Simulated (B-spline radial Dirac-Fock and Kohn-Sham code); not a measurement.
**Rn⁴⁺: input and output of one calculation**

ΔSCF core binding energies without Breit or QED terms, calculated with a radial finite-basis atomic code. Keys: rel is the Hamiltonian (dirac, or spin-free x2c and nr, where L3 and M5 stand for the whole 2p and 3d shells), method is hf or an exchange,correlation pair (spin-unpolarised, also for the hole states), nuc the nuclear model, radius_factor scales its radius, rmax is the box in bohr, h the logarithmic mesh step, order the B-spline order, points the quadrature points per cell, c_factor scales the speed of light, and damp, ndamp, maxit and tol steer the iteration. The run stops when the commutator error falls below 10·tol·max(1, Z/10), or the numerical noise floor, and the energy has settled to about 1e-8 Ha; the virial ratio is −V/T.

Input (task.json):

```json
{"items": [{"Z": 86, "q": 4, "cfg": [[1, 0, 2], [2, 0, 2], [2, 1, 6], [3, 0, 2], [3, 1, 6], [3, 2, 10], [4, 0, 2], [4, 1, 6], [4, 2, 10], [4, 3, 14], [5, 0, 2], [5, 1, 6], [5, 2, 10], [6, 0, 2], [6, 1, 2]], "A": 222, "rrms": 5.6915, "do": "settings", "holes": ["K", "L3", "M5"],
  "settings": [{"rel": "dirac", "method": "hf", "nuc": "fermi", "radius_factor": 1.0, "rmax": 45.0, "h": 0.3, "order": 4, "points": 10, "c_factor": 1.0, "maxit": 62, "damp": 0.5, "ndamp": 3, "tol": 1e-08}]}]}
```

Command: `python xray2_run.py task.json out`

Ground-state iterations:

```
iter   energy (Ha)        error
   1   -23594.69709952  2.62e+00
   2   -23597.84769660  1.63e-01
   3   -23598.03725524  5.55e-02
   4   -23598.05980893  2.05e-02
   5   -23598.06370395  4.36e-03
   6   -23598.06394162  7.78e-04
   7   -23598.06394615  3.22e-04
   8   -23598.06394730  4.53e-05
   9   -23598.06394732  2.17e-06
  10   -23598.06394732  1.95e-07
```

The ground state converged in 10 iterations, with total energy -23598.06395 Ha, virial ratio 1.84455 and highest orbital energy -48.03 eV. ΔSCF binding energies: K (1s) 99027.1 eV, L3 (2p3/2) 14710.6 eV, M5 (3d5/2) 2943.8 eV.

Problem. One setting is unsound. Which, and why?

Solution. order is too low for an accurate radial basis. With the default settings (Dirac Hartree-Fock): The ground state converged in 10 iterations, with total energy -23598.22886 Ha, virial ratio 1.84455 and highest orbital energy -48.03 eV. ΔSCF binding energies: K (1s) 99027.0 eV, L3 (2p3/2) 14710.4 eV, M5 (3d5/2) 2943.6 eV.
